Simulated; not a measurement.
Values are calculated unless marked as measured or tabulated.
Excited configurations of No3+: one electron is placed in a higher orbital outside [Rn] 5f12. The ground configuration is [Rn] 5f13. Code: a radial shooting solver on a logarithmic mesh with Libxc functionals. Model: Dirac Kohn-Sham, BLYP, spin-unpolarised, spherical densities, finite nucleus; open shells are shared between the two j in proportion to 2j + 1; Fermi nuclear charge, rms radius 5.9 fm (estimated from 0.836 A^(1/3) + 0.57 fm). Excitation = E - E(ground); binding = E(ion) - E, where the ion is the core of charge +4; n* = 4/sqrt(2 binding) in atomic units, and the quantum defect is n - n*. Eigenvalue and <r> are those of j = l + 1/2.

outer orbital  excitation (eV)  binding (eV)  quantum defect  eigenvalue (eV)  <r> (bohr)
6d                      14.091        30.466           3.327          -24.863       2.257
6f                      30.542        14.015           2.059          -11.553       4.330
7s                      13.187        31.370           4.366          -27.379       2.781
7p                      21.173        23.383           3.949          -19.243       3.603
7d                      29.405        15.152           3.210          -13.039       4.885
7f                      35.270         9.287           2.158           -7.972       7.518

The Delta-SCF ionisation energy is 44.557 eV (NIST Atomic Spectra Database: 41.5 eV, semi-empirical). Self-interaction in the functional shifts the binding energies and quantum defects, so they are the method's values and not measured ones. Spin polarisation and multiplet splitting are left out, so open shells lie too high by an amount that depends on their filling. Sharing an open shell by 2j + 1 raises it above the true ground level by a part of the spin-orbit splitting, which enters the differences from NIST.

Beside tabulated values, note that spin-unpolarised runs miss the spin-polarisation part of the exchange energy of open shells.

Time and hardware: 8 timed runs behind this took 0.21 to 0.37 s of wall time each (median 0.33 s), on one thread (processor not recorded).
